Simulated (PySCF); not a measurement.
Nuclear quadrupole coupling in `CC(C)CCC(=O)F`

Species: C6H11FO.
Cartesian coordinates in Å at the GFN2-xTB level; atoms count from 1:
```xyz
19
C6H11FO angstrom
C     -1.8192    1.2825    0.4518
C     -0.8962    0.0656    0.4288
C     -1.5011   -1.0306   -0.4456
C      0.4915    0.4866   -0.0659
C      1.5330   -0.6244    0.0436
C      2.8979   -0.1368   -0.2919
O      3.2828    0.9340   -0.5978
F      3.8019   -1.1664   -0.2065
H     -1.4147    2.0606    1.0948
H     -2.8033    1.0088    0.8246
H     -1.9336    1.6900   -0.5503
H     -0.8004   -0.3163    1.4518
H     -1.5437   -0.7073   -1.4834
H     -0.9228   -1.9494   -0.3918
H     -2.5133   -1.2541   -0.1166
H      0.4225    0.8133   -1.1051
H      0.8357    1.3410    0.5204
H      1.3077   -1.4568   -0.6277
H      1.5656   -1.0311    1.0593
```

Field gradients from the PBE0/pcSseg-1 density (PySCF, non-relativistic), principal values in atomic units, ordered |Vxx| ≤ |Vyy| ≤ |Vzz|:

```json
{"atom": "O7", "Vxx": "0.4317", "Vyy": "1.1462", "Vzz": "-1.5779"}
```

Problem. Find the asymmetry η = (Vxx − Vyy)/Vzz and the couplings χ = eQV/h (234.96 MHz × Q in barn × V in au), with Q(17O) = −0.0256 b.

Solution. 
```json
{"atom": "O7", "environment": "carbonyl oxygen", "nucleus": "17O", "η": "0.45", "χzz (MHz)": "9.49", "χxx (MHz)": "-2.60", "χyy (MHz)": "-6.89"}
```

Problem. What is Vzz at O7 in SI units (1 au = 9.71736 × 10²¹ V/m²)?

Solution. -1.5779 au = -15.333 × 10²¹ V/m².

Problem. And the gradient at the other heavy atoms, for which no coupling is worked out here?

Solution. 
```tsv
atom	environment	Vzz (au)	η
C1	methyl carbon	0.049	0.10
C2	sp3 CH carbon	-0.037	0.61
C3	methyl carbon	0.041	0.18
C4	chain CH2 carbon	0.097	0.60
C5	sp3 carbon next to a carbonyl	0.110	0.19
C6	acyl halide carbon	-0.546	0.34
F8	acyl fluorine	2.494	0.36
```

Were the hydrogens deuterons (Q(2H) = 0.00286 b), χzz would run from 198 kHz (H12) to 213 kHz (H14).

Isolated species at its GFN2-xTB geometry (one conformer only). GFN2-xTB bond lengths can be off by several hundredths of an ångström, more for odd bonds, and the gradients follow them. A larger basis could move these couplings by a tenth or more.

These values come from a run that also computed NMR shieldings. The run took 34 s (with the writing of density and orbital grids) on Arm Neoverse V2, one thread, no GPU, shared host with 192 logical CPUs at a one-minute load of 77, and the process peaked at 0.84 GiB of memory.
